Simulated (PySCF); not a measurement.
C2H7N2, SMILES C(CN)[NH] (connectivity only; charge and spin as stated), charge -1, multiplicity 1. Atoms are numbered in the order given.

```xyz
11

N      1.8970    -0.2903    -0.5189
C      0.7414    -0.2000     0.2808
C     -0.6302     0.0804    -0.4198
N     -1.7388     0.1448     0.5627
H      2.0725     0.6432    -0.9311
H      0.7341     0.6063     1.1275
H      0.5931    -1.1605     0.8444
H     -0.8210    -0.7335    -1.1509
H     -0.5070     1.0250    -1.0037
H     -1.3523     0.5999     1.4063
H     -2.4938     0.7560     0.2360
```
Charge -1, spin multiplicity 1.

Coordinates come from a PBE-D3(BJ)/def2-SVPD optimisation. The multiplicity is an assumed one; no other spin state was optimised. The isomer is the one that the SMILES or the coordinates give; other isomers of the formula were not compared. The values are those of a single conformer.

These are PBE/def2-SVPD (PySCF) values and carry that method's errors.

ESP charges are fitted to the potential on shells at 1.4 to 2.0 van der Waals radii. Atomic charges (e):

```
atom    IAO  ESP fit  meta-Löwdin
----  -----  -------  -----------
N1    -0.93    -1.26   (withheld)
C2    -0.10     0.64        -0.09
C3    -0.19     0.28        -0.14
N4    -0.61    -0.95   (withheld)
H5     0.16     0.24         0.07
H6    -0.02    -0.23   (withheld)
H7     0.08    -0.08   (withheld)
H8     0.11    -0.07   (withheld)
H9     0.08    -0.11   (withheld)
H10    0.21     0.23         0.16
H11    0.22     0.32         0.16
```

Question: Complete the blanks. (The exact figures need the calculation; the answer reports its results.)

Answer: 
- N1, meta-Löwdin: -0.78
- N4, meta-Löwdin: -0.50
- H6, meta-Löwdin: -0.05
- H7, meta-Löwdin: 0.04
- H8, meta-Löwdin: 0.06
- H9, meta-Löwdin: 0.04
